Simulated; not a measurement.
Values are calculated unless marked as measured or tabulated.
All-electron atom: Kr4+ in [Ar] 3d10 4s1 4p3 (not the ground configuration).

Code: a radial shooting solver on a logarithmic mesh with Libxc functionals. Model: scalar-relativistic Kohn-Sham, BLYP, spin-polarised, spherical densities, point nucleus; open shells are filled with parallel spins first.

Energy parts (eV):
| part | energy |
|---|---|
| total | -75801.611 |
| kinetic | 77544.691 |
| electron-nucleus | -180997.260 |
| Hartree | 30245.716 |
| exchange-correlation | -2594.757 |

Orbitals (lengths in bohr, moments of r in powers of bohr; <r^-3> diverges for s and p1/2):
orbital  occ.  eigenvalue (eV)  <r^-3>   <1/r>
1s up       1        -14221.30       -   36.77
1s down     1        -14220.83       -   36.77
2s up       1        -1923.236       -   8.164
2s down     1        -1922.949       -   8.164
2p up       3        -1707.661    1497   7.986
2p down     3        -1707.247    1496   7.986
3s up       1        -321.5368       -   2.703
3s down     1        -320.9138       -   2.703
3p up       3        -252.8686   222.7   2.550
3p down     3        -252.1780   223.0   2.552
3d up       5        -139.1083   27.09   2.278
3d down     5        -138.2837   27.27   2.287
4s up       1         -75.3398       -  0.9405
4s down     0         -70.5810       -  0.9449
4p up       3         -58.6936   28.66  0.8360
4p down     0         -54.0022   28.34  0.8284
4d up       0         -34.9433   2.570  0.6401
5s up       0         -29.2662       -  0.4387
5p up       0         -24.1048   7.664  0.3885

The highest occupied level is 4p up at -58.694 eV. The configuration is held as typed, so some empty levels lie below it. The density falls to 0.001 e/bohr^3 at r = 3.08 bohr.

Cost: the run behind this needed 0.2 s on one thread (processor not recorded).
